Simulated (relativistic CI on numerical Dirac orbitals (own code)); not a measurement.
# Slater and spin-orbit integrals, Lv99+

Method of calculation: Dirac-Coulomb-Breit CI, KLI orbitals optimised for each configuration, model QED (radiative potential, 1s self-energy scaled to tabulated hydrogen-like ionisation energies up to Z = 110 and extrapolated), unscaled Slater integrals (own radial code, finite nucleus).

Slater integrals F^k, G^k are unscaled and averaged over j, outside the closed core [Ne]; ζ comes from projecting the Hamiltonian with its Breit term on Σ l·s of the shell.

- 3s²3p⁵: ζ(3p) = 1.9518e+07 cm⁻¹; <r>(3p) = 0.1017, <r^2>(3p) = 0.01224 (bohr units).
- 3s²3p⁴3d: F^2(3p,3p) = 907660, ζ(3p) = 1.9522e+07, F^2(3p,3d) = 938860, G^1(3p,3d) = 997050, G^3(3p,3d) = 660820, ζ(3d) = 2.0101e+06 cm⁻¹; <r>(3p) = 0.1017, <r^2>(3p) = 0.01224, <r>(3d) = 0.09512, <r^2>(3d) = 0.01047 (bohr units).
- 3s3p⁵3d: G^1(3s,3p) = 1.192e+06, ζ(3p) = 1.953e+07, G^2(3s,3d) = 871830, F^2(3p,3d) = 938810, G^1(3p,3d) = 996960, G^3(3p,3d) = 660760, ζ(3d) = 2.0176e+06 cm⁻¹; <r>(3s) = 0.09557, <r^2>(3s) = 0.01062, <r>(3p) = 0.1017, <r^2>(3p) = 0.01224, <r>(3d) = 0.09512, <r^2>(3d) = 0.01047 (bohr units).

Averages of the first 10 configurations, taken without configuration mixing, which lowers the lowest level and can move excited configurations by several eV; other configurations of the list can lie among them:

```json
{"Configuration": "3s²3p⁵", "Parity": "odd", "States": "6", "Average energy above the lowest level (eV)": "1211.4"}
{"Configuration": "3s²3p⁴3d", "Parity": "even", "States": "150", "Average energy above the lowest level (eV)": "3243.1"}
{"Configuration": "3s3p⁶", "Parity": "even", "States": "2", "Average energy above the lowest level (eV)": "4048.6"}
{"Configuration": "3s3p⁵3d", "Parity": "odd", "States": "120", "Average energy above the lowest level (eV)": "6062.0"}
{"Configuration": "3s3p⁴3d²", "Parity": "even", "States": "1350", "Average energy above the lowest level (eV)": "8091.0"}
{"Configuration": "3p⁶3d", "Parity": "even", "States": "10", "Average energy above the lowest level (eV)": "8924.2"}
{"Configuration": "3s²3p⁴4s", "Parity": "even", "States": "30", "Average energy above the lowest level (eV)": "8538.8"}
{"Configuration": "3s²3p³3d4p", "Parity": "even", "States": "1200", "Average energy above the lowest level (eV)": "11682.4"}
{"Configuration": "3s²3p⁴4p", "Parity": "odd", "States": "90", "Average energy above the lowest level (eV)": "9649.4"}
{"Configuration": "3s3p⁴3d4s", "Parity": "even", "States": "600", "Average energy above the lowest level (eV)": "13383.1"}
```

Run time: the run behind this took 1.2 s (wall time) on one thread of Arm Neoverse V2. The host was shared with other jobs.
